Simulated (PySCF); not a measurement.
All values below come from PBE-D3(BJ)/def2-TZVP // r2SCAN-D4/def2-SVP (PySCF). Isolated molecules, 0 K electronic values unless said otherwise. 

Reference species: [Ti(Cl)4] (neutral, multiplicity 1).

| Quantity | Result |
|---|---|
| LUMO | -4.58 eV |

Changed species: [Ti(Cl)2(H)2] (2 of 4 Cl replaced by H; the reference has 0 of 4 Cl replaced by H).

Q: Predict the effect on the LUMO.

A: the LUMO increases by 0.04 eV, to -4.54 eV.
